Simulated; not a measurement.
C2H3BN, SMILES `C[B-]C#N` (charge -1, multiplicity 3).

Cartesian coordinates (Å):
```xyz
7

C     -1.0098     0.0286    -0.0272
B      0.4320    -0.5868    -0.2382
C      1.8110    -0.1579     0.0027
N      2.9492     0.1297     0.1723
H     -1.1539     0.9691    -0.5838
H     -1.8088    -0.6445    -0.3552
H     -1.2196     0.2618     1.0294
```
Charge -1, spin multiplicity 3.

**Question.** Give the CASSCF energy and the corrected energy for frozen-core SC-NEVPT2@CASSCF(2e,2o)/aug-cc-pVTZ // B3LYP-D3(BJ)/def2-TZVPD.

**Answer.** 
The CASSCF energy comes out as -156.6162 Ha. A triplet with two electrons in two orbitals is a single configuration, so this equals the restricted open-shell Hartree–Fock energy and both natural occupations are 1 by construction. The corrected energy comes out as -157.2324 Ha.
